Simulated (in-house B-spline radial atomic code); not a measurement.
A radial electron density 4πr²n(r) was computed for an atom or ion in its tabulated ground configuration with a B-spline radial code for spherical atoms; method: Dirac-Hartree-Fock, average of configuration. Columns: r (bohr), 4πr²n(r) (electrons per bohr), bar.

```
0.000187    6.413 ##
 0.00022    8.112 ##
0.000258    10.13 ###
0.000304    12.65 ###
0.000357    15.62 ####
 0.00042    19.22 #####
0.000494    23.52 ######
0.000581    28.62 #######
0.000683    34.63 #########
0.000803    41.66 ##########
0.000944    49.82 ############
 0.00111    59.21 ###############
 0.00131    70.11 #################
 0.00154       82 ####################
 0.00181       95 ########################
 0.00212    108.6 ###########################
  0.0025    123.2 ###############################
 0.00294    137.6 ##################################
 0.00345    150.9 ######################################
 0.00406    162.6 ########################################
 0.00477    171.4 ###########################################
 0.00561    176.3 ############################################
  0.0066    176.7 ############################################
 0.00776    172.2 ###########################################
 0.00912    163.8 #########################################
  0.0107    153.2 ######################################
  0.0126    142.8 ####################################
  0.0148    136.5 ##################################
  0.0174    136.7 ##################################
  0.0205    144.6 ####################################
  0.0241    157.7 #######################################
  0.0284    170.6 ##########################################
  0.0333    175.4 ############################################
  0.0392    166.2 #########################################
  0.0461    141.6 ###################################
  0.0542    107.1 ###########################
  0.0637    71.88 ##################
   0.075    44.12 ###########
  0.0881    27.21 #######
   0.104    17.63 ####
   0.122     11.6 ###
   0.143    6.664 ##
   0.168    2.953 #
   0.198   0.9168 
   0.233   0.1924 
   0.274  0.02558 
   0.322 0.002007 
   0.379 8.208e-05
```

Q: Which atom or ion is it?
A. Bh97+
B. Hs96+
C. Db96+
D. Bh96+

A: D. The area under the curve, ∫4πr²n dr = ∫r·4πr²n d(ln r) on this logarithmic grid, is 11 electrons, which only this option has. The configuration is [Ne] 3s1.

Timing: a run of the calculation behind this took 0.43 s on one thread (processor not recorded).
